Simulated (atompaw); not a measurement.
**Ac (Z = 89): PAW (atompaw) pseudisation with LDA (PW92), scalar-relativistic reference atom.**

atompaw 4.2.0.5 was run on this input:

```
Ac 89
LDA-PW scalarrelativistic loggrid 2001 logderivrange -5 5 251
7 7 6 4 0 0
7 1 0
6 2 1
0 0 0
c
c
c
c
c
v
v
c
c
c
c
v
v
c
c
c
v
c
3
3.00 2.30 3.00 1.55
n
n
y
1.15
n
y
0.5
y
2.3
n
custom rrkj gramschmidtortho gaussian
bessel
2.30
3.00
2.40
3.00
3.00
3.00
3.00
3.00
PWSCFOUT
UPFDX 0.0125d0 UPFXMIN -7.d0 UPFZMESH 89.d0
END
```

Command:

```bash
atompaw < Ac.input > Ac.log
```

Output (summary file):

```
Completed calculations for Ac (AE)

 Exchange-correlation type: LDA, Perdew-Wang correlation

 Radial integration grid is logarithmic
 r0 =   7.7773785E-05 h =   6.9218669E-03   n =      2001 rmax =   8.0000000E+01

 Scalar relativistic calculation

 AEatom converged in  29 iterations
   nz     =  89.00
   delta  =       1.278369226713E-14

 All Electron Orbital energies:
  n  l      occupancy      energy
  1  0      2.0000000E+00 -7.8675909E+03
  2  0      2.0000000E+00 -1.4525062E+03
  3  0      2.0000000E+00 -3.6218127E+02
  4  0      2.0000000E+00 -8.9926926E+01
  5  0      2.0000000E+00 -1.9320652E+01
  6  0      2.0000000E+00 -3.0009267E+00
  7  0      2.0000000E+00 -3.0028388E-01
  2  1      6.0000000E+00 -1.2196417E+03
  3  1      6.0000000E+00 -2.9700840E+02
  4  1      6.0000000E+00 -6.8616756E+01
  5  1      6.0000000E+00 -1.2869965E+01
  6  1      6.0000000E+00 -1.4884240E+00
  7  1      0.0000000E+00 -9.1905378E-02
  3  2      1.0000000E+01 -2.3763132E+02
  4  2      1.0000000E+01 -4.6229816E+01
  5  2      1.0000000E+01 -5.8931592E+00
  6  2      1.0000000E+00 -1.7443144E-01
  4  3      1.4000000E+01 -2.2126955E+01

 Total energy
   Total                    :   -51381.62522733060905

 ---
 Completed calculations for Ac (SC)

 Exchange-correlation type: LDA, Perdew-Wang correlation

 Radial integration grid is logarithmic
 r0 =   7.7773785E-05 h =   6.9218669E-03   n =      2001 rmax =   8.0000000E+01

 Scalar relativistic calculation

 SCatom converged in   4 iterations
   nz     =  89.00
   delta  =       8.478322556811E-15

 Valence Electron Orbital energies:
  n  l      occupancy      energy
   6  0      2.0000000E+00 -3.0009267E+00
   7  0      2.0000000E+00 -3.0028389E-01
   6  1      6.0000000E+00 -1.4884240E+00
   7  1      0.0000000E+00 -9.1905376E-02
   6  2      1.0000000E+00 -1.7443144E-01

 Total energy
   Total                    :   -51381.62522733602236
   Valence                  :     -911.48052560478129

 PAW parameters:
       lmax =            3
         rc =    3.0072825035512536
        irc =         1527
   rc_shape =    2.3117345405427305
    rc_vloc =    3.0072825035512536
    rc_core =    1.5580506254468744
   Vloc: truncated form - Vps(r)=A.sin(qr)/r for r<rc
   Projector type: RRKJ pseudization + Gram-Schmidt ortho.
   Gaussian compensation charge shape with gausstol =   1.0000E-04

 Number of basis functions     8
 No.   n  nodes  l      Energy         Cp coeff         Occ
  1    6    5    0   -0.3000927E+01  0.1000000E+01  0.2000000E+01
  2    7    6    0   -0.3002839E+00  0.1170742E+01  0.2000000E+01
  3    6    4    1   -0.1488424E+01  0.1000000E+01  0.6000000E+01
  4    7    5    1   -0.9190538E-01  0.3467291E+00  0.0000000E+00
  5    6    3    2   -0.1744314E+00  0.1000000E+01  0.1000000E+01
  6  999    4    2    0.1150000E+01  0.6450913E-01  0.0000000E+00
  7  999    1    3    0.5000000E+00  0.1000000E+01  0.0000000E+00
  8  999    2    3    0.2300000E+01  0.8124083E+00  0.0000000E+00

 Eigenvalues of overlap operator (in the basis of projectors):
    1        1.46176432E-03
    2        6.71920688E-02
    3        6.83778074E-02
    4        1.48190528E-01
    5        3.59245747E+00
    6        5.72021770E+00
    7        8.03108559E+00
    8        9.73509461E+00

 Orbital leakage outside PAW augmentation regions
   orb  is_core?  %out_of_sphere
   1 0    T           0.00
   2 0    T           0.00
   3 0    T           0.00
   4 0    T           0.00
   5 0    T           0.00
   6 0    F           1.21
   7 0    F          83.43
   2 1    T           0.00
   3 1    T          -0.00
   4 1    T           0.00
   5 1    T           0.00
   6 1    F           7.44
   7 1    F          95.81
   3 2    T           0.00
   4 2    T           0.00
   5 2    T           0.01
   6 2    F          57.48
   4 3    T           0.00

 Summary of PAW energies
   Total valence energy     :   -911.48053172786445
   Smooth energy            :    152.96240457743852
   One center               :  -1064.44293630530296
   Smooth kinetic           :     22.69713753073383
   Vloc energy              :     78.45781896363556
   Smooth exch-corr         :    -28.74695130827253
   One-center xc            :   -834.90989862832680
```

The run took about 7.5 s on one core of a shared server CPU.
